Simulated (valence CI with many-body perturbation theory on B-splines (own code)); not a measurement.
**Db XCII: key properties**

Calculated by configuration interaction combined with many-body perturbation theory (CI+MBPT): four valence electrons over a frozen Dirac-Fock core [Ne], a basis of 11 s, 11 p, 9 d, 7 f, 5 g, 2 h, 1 i functions for each j, with the one-electron correlation potential Σ1 (screened to all orders), the two-electron term Σ2, the three-electron term Σ3, Breit, model QED; selected single and double excitations, second order for the rest (own B-spline code, finite nucleus).

No measured spectrum was set against this ion. As an estimate, large intervals hold to a few tenths of a per cent, small ones and those within an open d or f shell to about a per cent.

Levels are named by their leading jj configuration (3d3/2^4 stands for four electrons in 3d with j = 3/2), which in mixed levels can hold well under half, so a name can repeat and another be missing.

Rates and lifetimes use the calculated energies. Strong lines usually hold to 10 to 20 %, long lifetimes can be off by a factor of two.

**Question.** What is the ground level?

**Answer.** (3s^2 3p1/2^2) J=0, composition 67 % 3s2 3p2 3P + 33 % 3s2 3p2 1S.

**Question.** Where does the other parity begin?

**Answer.** At (3s 3p1/2^2 3p3/2) J=2, 2379.3 eV.

**Question.** What are the static dipole polarisabilities of the lowest levels?

**Answer.** (3s^2 3p1/2^2) J=0 0.000239 bohr³, of which the core gives 8.49e-06.

**Question.** What is the ionisation energy?

**Answer.** 16167 eV; NIST lists 16200 ± 300 eV (theoretical).

**Question.** How well does LS coupling describe the low levels?

**Answer.** Among the lowest 20 levels the leading LS term, summed over configurations, holds 58 % on average. For single configurations the figures are 53 % in LS and 91 % in jj coupling. Terms mix most in the J = 2 level at 3185.9 eV, where the leading one holds 26 %.

The calculation behind this took 3.6 min of wall time on one thread of Arm Neoverse V1. The host was shared with other jobs, which can slow a run.
